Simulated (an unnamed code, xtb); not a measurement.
One start relaxed at several levels (xtb for GFN2-xTB, else the unnamed code in def2-TZVP; the unnamed code runs restricted): tetrasilane (intended: SMILES [SiH3][SiH2][SiH2][SiH3]), torsions set: Si1-Si2-Si3-Si4 = 180 deg, Si2-Si3-Si4-H12 = 120 deg.

```xyz
14

Si     2.0232     1.9962    -0.8764
Si     0.0046     1.1804    -0.0988
Si    -0.0254    -1.1397     0.0892
Si    -2.0229    -2.0124     0.8636
H      2.0916     3.4522    -1.0268
H      3.1176     1.6219     0.0254
H      2.3529     1.4306    -2.1876
H     -1.1021     1.6701    -0.9385
H     -0.2956     1.7639     1.2207
H      1.0606    -1.5397     1.0031
H      0.3534    -1.7967    -1.1731
H     -2.6215    -2.9296    -0.1107
H     -1.9309    -2.7518     2.1256
H     -3.0053    -0.9456     1.0844
```
Charge 0, spin multiplicity 1.

Saddle points are followed down their imaginary modes. Bonds are judged by distance (1.2 times the sum of covalent radii, 1.32 for bridging hydrogen, 1.5 where pieces are held stiffly; atoms across a flat four-ring of two O, N, S or halogen bridges, and doubly bridged s-block atoms, are not joined).

| level | first stationary point | lowering from it (kcal/mol) | final structure | point group | Si–Si bonds (Å) | Si–H bonds (Å) | lowest mode (cm⁻¹) | rough cost (core-s, shared machine) |
|---|---|---|---|---|---|---|---|---|
| GFN2-xTB | first-order saddle, 34i cm⁻¹ | 0.1 | same bonds | C2 | 2.314 to 2.324 | 1.466 to 1.474 | 15 | - |
| PBE | first-order saddle, 97i cm⁻¹ | 0.9 | same bonds | C2h | 2.349 to 2.351 | 1.497 to 1.500 | 30 | 700 |
| PBE0 | first-order saddle, 98i cm⁻¹ | 1.0 | same bonds | C2h | 2.341 to 2.342 | 1.488 to 1.491 | 30 | 2000 |
